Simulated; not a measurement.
Program: an electronic-structure code.

Input:

```yaml
crystal:
  lattice:
    - [6.42, 0.0, 0.0]
    - [-4.815, 8.339825, 0.0]
    - [0.0, 0.0, 5.21304]
  atoms:
    - { symbol: Mg, position: [0.08987351, 0.03786613, -0.01904211] }
    - { symbol: Mg, position: [0.18707573, 0.24612958, 0.48548784] }
    - { symbol: Mg, position: [-0.03266344, 0.30350544, -0.00498882] }
    - { symbol: Mg, position: [0.19146542, 0.57349857, 0.59248838] }
    - { symbol: Mg, position: [0.00153061, 0.66876366, 0.03033439] }
    - { symbol: Mg, position: [0.17201501, 0.89332085, 0.47961958] }
    - { symbol: Mg, position: [0.50738145, -0.02498179, -0.07300903] }
    - { symbol: Mg, position: [0.65834052, 0.22050413, 0.47963153] }
    - { symbol: Mg, position: [0.52813519, 0.34635438, -0.01709488] }
    - { symbol: Mg, position: [0.69584364, 0.54746431, 0.50343738] }
    - { symbol: Mg, position: [0.41144171, 0.60140099, 0.11715959] }
    - { symbol: Mg, position: [0.70556714, 0.92398016, 0.3883448] }
    - { symbol: Li, position: [0.7211049, 0.78023118, 0.79908664] }
basis:
  ecutwfc: 420.0
kpoints:
  mp_grid: { grid: [4, 3, 4] }
hamiltonian:
  xc: pbe
scf:
  occupations: { method: fermi_dirac, width: 0.05 }
  lower_state_search: "off"
  max_iter: 66
neb:
  images: 7
  f_tol: 0.03
  initial_path: idpp
  max_iterations: 8
  spring: { min: 2.0, max: 10.0 }
  final_atoms:
    - { symbol: Mg, position: [0.0899795, 0.03754671, 0.01793764] }
    - { symbol: Mg, position: [0.18664677, 0.24499046, 0.51338668] }
    - { symbol: Mg, position: [-0.03274071, 0.3030164, 0.00367557] }
    - { symbol: Mg, position: [0.19064496, 0.57233104, 0.40792564] }
    - { symbol: Mg, position: [0.00131038, 0.66870592, -0.03026965] }
    - { symbol: Mg, position: [0.17175212, 0.89283086, 0.51965352] }
    - { symbol: Mg, position: [0.50717311, -0.02501589, 0.07265627] }
    - { symbol: Mg, position: [0.65842804, 0.22001693, 0.51932414] }
    - { symbol: Mg, position: [0.52833034, 0.34580908, 0.01609121] }
    - { symbol: Mg, position: [0.6950387, 0.54691737, 0.49586377] }
    - { symbol: Mg, position: [0.41165793, 0.60099478, -0.11663676] }
    - { symbol: Mg, position: [0.70523109, 0.92340405, 0.6120405] }
    - { symbol: Li, position: [0.72108418, 0.78012146, 1.20059656] }
  order_check: true
  optimiser: cg
```

Run as:

```bash
$ dft run input.yaml --threads 4 --pin off --max-ram 10240MiB --backend cpu --events-out ev --progress --plain --runs-dir out
```

Question: What happens when this is run?

Answer: The program refused the input.

```
Error: YAML parse error: error: line 51 column 14: unknown variant `cg`, expected one of quadratic_models, fire, lbfgs
  --> <input>:51:14
   |
49 |     - { symbol: Li, position: [0.72108418, 0.78012146, 1.20059656] }
50 |   order_check: true
51 |   optimiser: cg
   |              ^ unknown variant `cg`, expected one of quadratic_models, fire, lbfgs
52 | checkpoint: { write: ck, compress: false, write_wavefunctions: false, write_ev…
```

Timing: the PBE path search behind this (13 atoms in its input) lasted 0.02 s of wall time on 4 threads of Intel Xeon Platinum 8581C (Emerald Rapids). The host was shared with other jobs. The program was a development build.
